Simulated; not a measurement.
`O[Si@@H](F)N[Si@@H](O)F` + `C[SiH](O)[SiH2]O` → `O[SiH2][SiH](O)F` + `C[Si@H](O)N[Si@@H](O)F`  (redistribution)

Program: an electronic-structure code. Geometries: PBE0-D4/def2-TZVP. ΔE: electronic, gas phase. CCSD(T)/CBS is the MP2 limit (def2-TZVPP, def2-QZVPP) plus CCSD(T) − MP2 in def2-TZVPP, frozen cores. DFT in def2-TZVPP. B3LYP here is the variant with VWN-RPA as its local correlation; programs differ in this. Each species was taken in one conformer, which may not be the lowest.

```tsv
level	ΔE (kJ/mol)	difference from CCSD(T)/CBS
PBE-D4	6.1	-1.0
B3LYP-D4	6.4	-0.7
B2PLYP	7.1	0.0
PBE	6.7	-0.4
PBE0	8.2	1.1
B3LYP	7.2	0.1
SCS-MP2/def2-TZVPP	6.8	-0.3
HF/def2-QZVPP	9.7	2.6
MP2/def2-QZVPP	6.8	-0.3
HF/CBS(def2)	9.7	2.6
CCSD(T)/CBS	7.1	0
```

Largest T1 diagnostic among the species: 0.012.

CCSD(T)/CBS has its own doubt, a few kJ/mol and more with outer-core shells, so smaller differences from it don't rank the levels.

Wall time of a run on species here: PBE0-D4/def2-TZVP vibrational analysis, 84 s. It ran on 4 threads (processor not recorded). Development build of the program.
